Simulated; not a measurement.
The same redistribution along the group F, Cl, Br.

Computed with an electronic-structure code on PBE0-D4/def2-TZVP structures; ΔE is electronic, products minus reactants. CCSD(T)/CBS adds triple-zeta CCSD(T) − MP2 to the extrapolated MP2 energy (def2 sets, frozen cores). This one scheme is used for every species. Functionals use def2-TZVPP. For Br outer-core shells are correlated without core-valence functions, which leaves a few kJ/mol of doubt a bond. Scalar relativity is left out up to krypton. Each species was taken in one conformer, which may not be the lowest.

| reaction | B2PLYP (kJ/mol) | B97M-V (kJ/mol) | HF/CBS(def2) (kJ/mol) | CCSD(T)/CBS(def2) (kJ/mol) |
| --- | --- | --- | --- | --- |
| `FBF` + `C[O][ZnH]` → `COB(F)F` + `[ZnH2]` | -84 | -104 | -97 | -82 |
| `ClBCl` + `C[O][ZnH]` → `COB(Cl)Cl` + `[ZnH2]` | -89 | -107 | -92 | -88 |
| `BrBBr` + `C[O][ZnH]` → `COB(Br)Br` + `[ZnH2]` | -90 | -108 | -92 | -89 |

Largest T1 diagnostic: 0.017, for `C[O][ZnH]`.

Wall-clock times of runs on species here: CCSD(T)/def2-TZVPP single point (6 runs), 3.9 s to 2.6 min each. They ran on 2 to 4 threads of AMD EPYC 7R13 or Arm Neoverse V1 (where recorded). Some shared hosts; development build.
